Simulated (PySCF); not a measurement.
Species: C7H7 (charge +1).
Atom-mapped SMILES: `[cH:1]1[cH:2][cH:3][cH:4][cH+:5][cH:6][cH:7]1` (hydrogens: H8 on C1; H9 on C2; H10 on C3; H11 on C4; H12 on C5; H13 on C6; H14 on C7)

The same species was optimised twice, with GFN2-xTB and with PBE0-D3(BJ)/def2-SVP (PySCF), and the same property calculations (PySCF, gas phase) were run on both structures.

```
  coordinate  GFN2-xTB  PBE0-D3(BJ)/def2-SVP  change
   C4–C5 (Å)     1.391                 1.397  +0.006
   C1–C2 (Å)     1.391                 1.397  +0.006
   C1–C7 (Å)     1.391                 1.397  +0.006
   C3–C4 (Å)     1.391                 1.397  +0.006
   C5–C6 (Å)     1.391                 1.397  +0.006
   C2–C3 (Å)     1.391                 1.397  +0.006
   C6–C7 (Å)     1.391                 1.397  +0.006
C1–C2–C3 (°)     128.6                 128.6     0.0
C4–C5–C6 (°)     128.6                 128.6     0.0
C3–C4–C5 (°)     128.6                 128.6     0.0
C2–C3–C4 (°)     128.6                 128.6     0.0
C2–C1–C7 (°)     128.6                 128.6     0.0
C1–C7–C6 (°)     128.6                 128.6     0.0
C5–C6–C7 (°)     128.6                 128.6     0.0
```

Rotational constants: A = 3790, B = 3788, C = 1894 MHz (GFN2-xTB) against A = 3755, B = 3754, C = 1877 MHz (PBE0-D3(BJ)/def2-SVP). Point groups within 0.08 Å: D7h and D7h.

On the GFN2-xTB structure: isotropic polarisability (au) 73.5 [CAM-B3LYP/def2-SVPD]; HOMO (eV) -15.01 [CAM-B3LYP/def2-SVPD]; LUMO (eV) -6.67 [CAM-B3LYP/def2-SVPD]; HOMO (eV) -13.89 [PBE0/pcSseg-1]; LUMO (eV) -7.80 [PBE0/pcSseg-1]; GIAO shielding of C1 (×7) (mean) (ppm) 24.1 [PBE0/pcSseg-1].

Problem. What do these properties become on the PBE0-D3(BJ)/def2-SVP structure?

Solution. 
| property | level | on GFN2-xTB | on PBE0-D3(BJ)/def2-SVP | change |
| --- | --- | --- | --- | --- |
| isotropic polarisability (au) | CAM-B3LYP/def2-SVPD | 73.5 | 74.6 | +1.1 |
| HOMO (eV) | CAM-B3LYP/def2-SVPD | -15.01 | -14.96 | +0.05 |
| LUMO (eV) | CAM-B3LYP/def2-SVPD | -6.67 | -6.68 | -0.01 |
| energy, GFN2-xTB geometry as zero (kcal/mol) | CAM-B3LYP/def2-SVPD | 0.0 | -0.2 | -0.2 |
| HOMO (eV) | PBE0/pcSseg-1 | -13.89 | -13.85 | +0.04 |
| LUMO (eV) | PBE0/pcSseg-1 | -7.80 | -7.80 | 0.00 |
| energy, GFN2-xTB geometry as zero (kcal/mol) | PBE0/pcSseg-1 | 0.0 | 0.1 | +0.1 |
| GIAO shielding of C1 (×7) (mean) (ppm) | PBE0/pcSseg-1 | 24.1 | 22.5 | -1.6 |

The heavy atoms differ by 0.007 Å rms after alignment. Among bonds between heavy atoms C1–C2, C1–C7, C2–C3, C3–C4, C4–C5, C5–C6 and C6–C7 change most and about equally (+0.006 Å). Changes are differences of the printed values. Neither structure is proved a minimum here. Geometry: PBE0-D3(BJ)/def2-SVP; no solvent, vibrations or thermal averaging.

Wall-clock times with 14 atoms in the input: PBE0/pcSseg-1 NMR shielding (2 runs), 12 to 14 s each; PBE0-D3(BJ)/def2-SVP geometry optimisation, 19 s; TDDFT CAM-B3LYP/def2-SVPD (2 runs), 26 to 77 s each. They ran on one thread (processor not recorded). Each time covers all that its run computed.
